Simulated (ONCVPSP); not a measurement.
## What the settings do to the ONCV potential of U (Z = 92)

Base potential:

ONCVPSP 4.0.1 input, shortened (lines: element, Z, core and valence counts, functional; n l f; lmax; l rc ep ncon nbas qcut; lloc lpopt rc5 dvloc0; l nproj debl; icmod fcfact rcfact), PBEsol, fully relativistic:

```
  U 92.00   13    5  -116133      upf
    1    0    2.00
    2    0    2.00
    2    1    6.00
    3    0    2.00
    3    1    6.00
    3    2   10.00
    4    0    2.00
    4    1    6.00
    4    2   10.00
    4    3   14.00
    5    0    2.00
    5    1    6.00
    5    2   10.00
    5    3    3.00
    6    0    2.00
    6    1    6.00
    6    2    2.00
    7    0    1.00
    3
    0    2.20    0.00    4    8    5.20
    1    2.50    0.00    4    9    5.70
    2    4.00    0.00    4    9    4.20
    3    2.05    0.00    4    9    7.80
    4    4    1.50    1.00
    0    2    2.20
    1    1    3.00
    2    2    3.90
    3    2    0.70
    3    2.25    1.65
```

Open shells are filled in proportion to 2j + 1.

All-electron outer shells of the reference configuration (PBEsol, scalar-relativistic, ld1.x):

| shell | level (eV) | outermost node (bohr) | outermost maximum (bohr) |
| --- | --- | --- | --- |
| 5d | -98.12 | 0.43 | 0.80 |
| 6s | -47.06 | 0.78 | 1.35 |
| 6p | -22.48 | 0.89 | 1.61 |
| 7s | -3.94 | 1.75 | 3.50 |
| 5f | -2.57 | 0.44 | 1.07 |
| 6d | -1.89 | 1.07 | 2.44 |

Cutoffs, loose and tight: the cutoffs (Ha) at which the residual kinetic energy of the hardest occupied pseudo-wave falls to 1 and 0.1 mHa per electron. They do not see the model core or the augmentation charge, which bear on the density cutoff. Test errors are all-electron minus pseudo excitation energies from the reference, over the configurations 5f3 6s2 6p6 6d1 7s2; 5f3 6s2 6p6 6d1 7s1; 5f3 6s2 6p6 6d1 7s0; 5f3 6s2 6p6 6d0 7s2 7p1. A dash means not determined; rows that change the core or the reference have their own tests.

| change | outcome | cutoff, loose | cutoff, tight | bound ghosts | GHOST(+) flags above zero | largest test error (meV) |
| --- | --- | --- | --- | --- | --- | --- |
| base | generated | 26 Ha | 29 Ha | none | s, d3/2 | +79 |
| f: qcut 5.2 | generated | 82 Ha | 105 Ha | none | s, d3/2 | +85 |
| f: qcut 5.9 | generated | 73 Ha | 87 Ha | none | s, d3/2 | +82 |
| f: qcut 6.8 | generated | 23 Ha | 73 Ha | none | s, d3/2 | +81 |
| f: qcut 8.2 | generated | 27 Ha | 30 Ha | none | s, d3/2 | +79 |
| f: qcut 9.2 | generated | 31 Ha | 35 Ha | none | s, d3/2 | +78 |
| f: qcut 10.7 | generated | 35 Ha | 40 Ha | none | s, d3/2 | +77 |
| f: qcut 11.7 | generated | 41 Ha | 48 Ha | none | s, d3/2 | +76 |

Reading the sweep of the qcut of the f channel (base included, trends over the rows without a ghost): The loose cutoff is not monotonic: lowest 23 Ha at 6.8 1/bohr, highest 82 Ha at 5.2 1/bohr. The median size of the test errors (rows with all tests solved) rises from 5.8 meV at 5.2 to 7.7 meV at 11.7 1/bohr.

Timing: 7 timed runs behind this took 8.4 to 9 s of wall time each (median 8.7 s), on one thread (processor not recorded).
